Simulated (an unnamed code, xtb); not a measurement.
One start relaxed at several levels (xtb for GFN2-xTB, else the unnamed code in def2-TZVPD with def2 ECPs; the unnamed code runs restricted): [Y(OH)4]−, start shape: tetrahedral.

```xyz
9

Y      0.0233     0.0091     0.0787
O      0.8542     1.7702     1.9325
H      1.0273     1.3920     2.8087
O     -0.3874     1.2868    -2.2509
H     -0.2093     2.2402    -2.2326
O     -2.2713    -1.1322     0.8915
H     -2.8697    -1.4030     0.1779
O      1.8978    -1.8886    -0.2584
H      1.9350    -2.2747    -1.1474
```
Charge -1, spin multiplicity 1.

The start has about Cs symmetry, which a relaxation tends to keep; saddle points are then followed down their imaginary modes, and whether a run stops on one can hang on numerical noise. Bonds are judged by distance (1.2 times the sum of covalent radii, 1.32 for bridging hydrogen, 1.5 where pieces are held stiffly; atoms across a flat four-ring of two O, N, S or halogen bridges, and doubly bridged s-block atoms, are not joined). The Y–H bonds listed for GFN2-xTB are only contacts that fall inside this cutoff, not hydride bonds: the Y–O–H angles are more bent than with B3LYP, and each H stays on its O.

```
level                      first stationary point  lowering from it (kcal/mol)                                         final structure  point group  O–Y bonds (Å)  O–H bonds (Å)  lowest mode (cm⁻¹)  rough cost (core-s, shared machine)
-------------------  ----------------------------  ---------------------------  ------------------------------------------------------  -----------  -------------  -------------  ------------------  -----------------------------------
GFN2-xTB             first-order saddle, 79i cm⁻¹                          0.8  formed Y–H, Y–H, Y–H, Y–H (bonds: 4 H–O, 4 H–Y, 4 O–Y)           S4          2.058          0.967                  71                                    -
B3LYP (VWN5)-D3(BJ)  first-order saddle, 61i cm⁻¹                          0.1                                 same bonds, tetrahedral           S4          2.137          0.957                  74                                 2000
```
